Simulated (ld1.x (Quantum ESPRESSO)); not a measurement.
## Logarithmic derivatives: thulium, ultrasoft

| Item | Value |
| --- | --- |
| Element | Tm |
| Generator | ld1.x (Quantum ESPRESSO) 7.5 |
| Type | ultrasoft |
| Functional | LDA (PZ) |
| Relativity | scalar-relativistic |
| Frozen core | [Xe] |
| Valence charge | 15 |
| Reference configuration | 4f13 5d0 6s1 6p1 |
| Partial waves | 6s (bound): rcut 2.50, rcutus 3.25 bohr; 6s channel at 2.15 Ry: rcut 2.50, rcutus 3.25 bohr; 6p (bound): rcut 3.95, rcutus 4.35 bohr; 6p channel at 0.45 Ry: rcut 3.95, rcutus 4.35 bohr; 5d (bound, empty): rcut 2.25, rcutus 2.45 bohr; 5d channel at 1.55 Ry: rcut 2.25, rcutus 2.45 bohr; 4f (bound): rcut 1.00, rcutus 1.30 bohr; 4f channel at 0.05 Ry: rcut 1.00, rcutus 1.30 bohr |
| Local potential | all-electron potential smoothed inside 1.00 bohr (lloc = -1) |
| Core correction | none |
| Augmentation charge | PSQ, inside the norm-conserving radii |

The phase is arctan(r·u′/u) with u = r·R(r), unwrapped; energies in Ry, scanned from -2 to 5 Ry. A pole is an energy at which the radial function vanishes at the test radius. The pseudo phase is shifted by a multiple of π to meet the all-electron one at the reference energy, and phase errors are pseudo minus all-electron; the curves can meet again beyond the range given. Levels narrower than the energy grid can be missing from the lists of poles.

Question: For each channel, where are the poles, and over which energies does the pseudopotential scatter like the atom?

Answer:

```
channel  radius (bohr)  reference energy (Ry)  poles, all-electron            poles, pseudo  unbroken range about the reference energy with phases within 0.05 rad  phase error 1 Ry above the reference energy (rad)
      s           4.70                  -0.36          -0.07, 2.33              -0.07, 2.33                                                              below 3.9                                             -0.000
      p           4.70                  -0.14           0.49, 3.10         0.49, 1.17, 3.30                                                              below 1.1                                             -0.003
      d           4.70                  -0.15    -0.03, 1.62, 4.50  -0.03, 1.62, 3.50, 4.63                                                              below 2.8                                             -0.000
      f           4.70                  -0.36           1.32, 3.47               1.32, 3.47                                                        the whole range                                             -0.000
```

The ghost test of this file was not conclusive. Its overlap operator is not positive definite in a basis up to 400 Ry (lowest eigenvalue s -0.15, p -0.09), so the file is unfit for use: the generalised eigenproblem breaks down once the basis is large enough, and its test numbers describe a broken file.

Phases in the f channel:

```tsv
E (Ry)	all-electron	pseudo
-2.00	1.429	1.429
-1.76	1.421	1.421
-1.52	1.411	1.411
-1.28	1.399	1.399
-1.04	1.384	1.384
-0.80	1.364	1.364
-0.56	1.337	1.337
-0.32	1.315	1.315
-0.08	1.240	1.240
0.16	1.112	1.112
0.40	0.735	0.735
0.64	-0.605	-0.605
0.88	-1.292	-1.292
1.12	-1.486	-1.486
1.36	-1.586	-1.586
1.60	-1.669	-1.669
1.84	-1.778	-1.778
2.08	-2.053	-2.054
2.32	-3.591	-3.597
2.56	-4.404	-4.405
2.80	-4.567	-4.567
3.04	-4.639	-4.639
3.28	-4.684	-4.684
3.52	-4.719	-4.719
3.76	-4.751	-4.751
4.00	-4.787	-4.787
4.24	-4.836	-4.836
4.48	-4.922	-4.922
4.72	-5.169	-5.169
4.96	-6.688	-6.683
```

Run time: the run behind this needed 1.6 s (wall time) on one thread (processor not recorded).
